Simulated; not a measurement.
`C[SiH2][SnH3]` + `CCN` → `CC[NH][SnH3]` + `C[SiH3]`  (cleavage of the Sn–Si bond)

Computed with an electronic-structure code on PBE0-D4/def2-TZVP structures; ΔE is electronic, products minus reactants. CBS: MP2 limit from def2 TZ/QZ plus the TZ coupled-cluster correction, frozen cores. This one scheme is used for every species. Functionals use def2-TZVPP. Elements past krypton have def2 core potentials. For Sn outer-core shells are correlated without core-valence functions, which leaves a few kJ/mol of doubt a bond. One conformer a species, not always the lowest.

`C[SiH2][SnH3]`:

```xyz
11

C    -0.618   -1.349   -1.053
Si   -0.351   -0.593    0.643
Sn    0.827    1.678    0.484
H    -1.119   -2.316   -0.968
H     0.335   -1.503   -1.564
H    -1.235   -0.697   -1.675
H     0.477   -1.499    1.488
H    -1.656   -0.404    1.336
H    -0.089    2.781   -0.449
H     2.357    1.525   -0.265
H     1.071    2.378    2.024
```

`CCN`:

```xyz
10

C     0.798   -0.568   -0.436
C    -0.189   -0.089    0.617
N    -1.102    0.961    0.197
H     1.450   -1.356   -0.047
H     1.435    0.254   -0.778
H     0.274   -0.969   -1.309
H     0.357    0.274    1.494
H    -0.790   -0.934    0.969
H    -1.650    0.652   -0.598
H    -0.584    1.776   -0.110
```

`CC[NH][SnH3]`:

Z-matrix (Å, degrees):
```
C
C 1 1.517
H 1 1.093 2 111.1
H 1 1.092 2 110.5 3 -120.9
H 1 1.094 2 110.7 3 119.6
N 2 1.454 1 111.1 3 178.4
H 2 1.103 1 109.0 3 -55.9
H 2 1.096 1 109.0 3 59.4
Sn 6 2.028 2 118.5 1 -170.3
H 6 1.013 2 110.5 1 57.7
H 9 1.706 6 105.8 2 64.3
H 9 1.718 6 112.2 2 -54.9
H 9 1.705 6 106.4 2 -176.0
```

`C[SiH3]`:

Z-matrix (Å, degrees):
```
C
Si 1 1.871
H 1 1.092 2 110.8
H 1 1.092 2 110.8 3 -120.0
H 1 1.092 2 110.8 3 120.0
H 2 1.488 1 110.7 3 -179.9
H 2 1.488 1 110.7 3 -59.9
H 2 1.488 1 110.7 3 60.1
```

| level | ΔE (kJ/mol) |
| --- | --- |
| CAM-B3LYP-D4 | 34.5 |
| BLYP | 38.1 |

(1) What does CCSD(T)/CBS give? (An estimate is asked.)

Largest T1 diagnostic among the species: 0.012.

Answers

(1) The calculation gave: +34.9 kJ/mol. The listed levels differ from it by -0.4, 3.2 kJ/mol.

Leaving LDA and LC-ωPBE aside and taking each functional with its dispersion term where it has one, the values, not all of them listed here, spread over 14.8 kJ/mol, from B2PLYP to HSE06-D4.

CCSD(T)/CBS has its own doubt, a few kJ/mol and more with outer-core shells, so smaller differences from it don't rank the levels.

Wall times of runs on species here (8 to 13 atoms): PBE0-D4/def2-TZVPP single point (4 runs), 0.7 to 3.5 s each on 2 to 4 threads; CAM-B3LYP-D4/def2-TZVPP single point (4 runs), 0.75 to 4.1 s each on 2 to 4 threads; LC-wPBE/def2-TZVPP single point (3 runs), 0.75 to 3.2 s each on 4 threads; PBE0-D4/def2-TZVP relaxation (4 runs), 2.9 to 32 s each on 2 to 4 threads; CCSD(T)/def2-TZVPP single point (4 runs), 3.9 s to 5.7 min each on 2 to 4 threads; PBE0-D4/def2-TZVP vibrational analysis (4 runs), 18 s to 3.5 min each on 2 to 4 threads. The processor was Arm Neoverse V2 (where recorded). Some hosts were shared, and the program was a development build.
